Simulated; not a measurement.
Yb+, 69 electrons, occupied as [Xe] 4f14 6s1 (the NIST ground configuration). All-electron calculation, scalar-relativistic Kohn-Sham, OLYP, spin-polarised, spherical densities, finite nucleus; open shells are filled with parallel spins first (spin-orbit coupling, left out, can overturn this in heavy ions); Fermi nuclear charge, rms radius 5.3108 fm. Program: a radial shooting solver on a logarithmic mesh with Libxc functionals.

Normalised radial functions P(r) = r R(r), r in bohr:

| r | 5s down | 5p down |
|---|---|---|
| 0.0009755 | 0.0517 | 0.0012 |
| 0.001333 | 0.0657 | 0.0021 |
| 0.001806 | 0.0822 | 0.0034 |
| 0.002467 | 0.1018 | 0.0058 |
| 0.003344 | 0.1228 | 0.0096 |
| 0.004532 | 0.1439 | 0.0159 |
| 0.006192 | 0.1620 | 0.0264 |
| 0.008391 | 0.1698 | 0.0425 |
| 0.01146 | 0.1586 | 0.0676 |
| 0.01554 | 0.1180 | 0.1022 |
| 0.02123 | 0.0369 | 0.1474 |
| 0.02877 | -0.0777 | 0.1935 |
| 0.03899 | -0.1996 | 0.2225 |
| 0.05326 | -0.2671 | 0.2002 |
| 0.07218 | -0.1958 | 0.0927 |
| 0.09861 | 0.0461 | -0.1028 |
| 0.1336 | 0.3186 | -0.2847 |
| 0.1811 | 0.3545 | -0.2869 |
| 0.2474 | -0.0195 | 0.0009 |
| 0.3354 | -0.4872 | 0.3779 |
| 0.4581 | -0.4636 | 0.4394 |
| 0.6209 | 0.1830 | 0.0051 |
| 0.8415 | 0.8782 | -0.6056 |
| 1.15 | 1.0582 | -0.9462 |
| 1.558 | 0.7346 | -0.8425 |
| 2.129 | 0.3087 | -0.4900 |
| 2.885 | 0.0802 | -0.1966 |
| 3.941 | 0.0109 | -0.0492 |
| 5.341 | 0.0007 | -0.0069 |
| 7.239 | 0.0000 | -0.0004 |
| 9.889 | 0.0000 | 0.0000 |

5s down: eigenvalue -61.775 eV, 4 radial nodes at r = 0.0236, 0.0939, 0.245, 0.578 bohr, <r> = 1.21 bohr, 90 % of the charge inside 1.74 bohr. 5p down: eigenvalue -34.168 eV, 3 radial nodes at r = 0.0847, 0.247, 0.622 bohr, <r> = 1.44 bohr, 90 % of the charge inside 2.13 bohr.

Time and hardware: the calculation behind this took 0.41 s on one thread (processor not recorded).
